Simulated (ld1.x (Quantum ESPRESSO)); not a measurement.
## Scattering properties, PAW potential for H

| Quantity | Value |
| --- | --- |
| Element | hydrogen |
| Generator | ld1.x (Quantum ESPRESSO) 7.5 |
| Type | PAW |
| Functional | PBE |
| Relativity | non-relativistic |
| Frozen core | none |
| Valence charge | 1 |
| Reference configuration | 1s1 |
| Partial waves | 1s (bound): rcut 1.20, rcutus 1.35 bohr; 1s channel at 2.85 Ry: rcut 1.20, rcutus 1.35 bohr; 2p channel at 0.2 Ry: rcut 1.05, rcutus 1.15 bohr; 2p channel at 1.35 Ry: rcut 1.05, rcutus 1.15 bohr |
| Local potential | all-electron potential smoothed inside 1.25 bohr (lloc = -1) |
| Core correction | none |
| Augmentation charge | PSQ, inside the norm-conserving radii |

The phase is arctan(r·u′/u) with u = r·R(r), unwrapped; energies in Ry, scanned from -2 to 5 Ry. A pole is an energy at which the radial function vanishes at the test radius. The pseudo phase is shifted by a multiple of π to meet the all-electron one at the reference energy, and phase errors are pseudo minus all-electron; the curves can meet again beyond the range given. Levels narrower than the energy grid can be missing from the lists of poles.

```csv
channel,radius (bohr),reference energy (Ry),"poles, all-electron","poles, pseudo",unbroken range about the reference energy with phases within 0.05 rad,phase error 1 Ry above the reference energy (rad)
s,1.50,-0.48,1.46,1.46,the whole range,+0.000
p,1.50,0.20,none,none,the whole range,+0.000
```

Phases in the p channel:

| E (Ry) | all-electron | pseudo |
| --- | --- | --- |
| -2.00 | 1.176 | 1.176 |
| -1.76 | 1.160 | 1.160 |
| -1.52 | 1.143 | 1.143 |
| -1.28 | 1.124 | 1.124 |
| -1.04 | 1.102 | 1.102 |
| -0.80 | 1.077 | 1.077 |
| -0.56 | 1.049 | 1.049 |
| -0.32 | 1.017 | 1.017 |
| -0.08 | 0.979 | 0.979 |
| 0.16 | 0.935 | 0.935 |
| 0.40 | 0.882 | 0.882 |
| 0.64 | 0.818 | 0.818 |
| 0.88 | 0.740 | 0.740 |
| 1.12 | 0.645 | 0.645 |
| 1.36 | 0.526 | 0.526 |
| 1.60 | 0.380 | 0.380 |
| 1.84 | 0.204 | 0.204 |
| 2.08 | 0.002 | 0.002 |
| 2.32 | -0.215 | -0.215 |
| 2.56 | -0.428 | -0.428 |
| 2.80 | -0.620 | -0.620 |
| 3.04 | -0.782 | -0.782 |
| 3.28 | -0.916 | -0.916 |
| 3.52 | -1.024 | -1.024 |
| 3.76 | -1.112 | -1.112 |
| 4.00 | -1.184 | -1.184 |
| 4.24 | -1.243 | -1.243 |
| 4.48 | -1.293 | -1.293 |
| 4.72 | -1.336 | -1.336 |
| 4.96 | -1.372 | -1.372 |

Cost: the calculation behind this took 1.7 s (wall time) on one thread (processor not recorded).
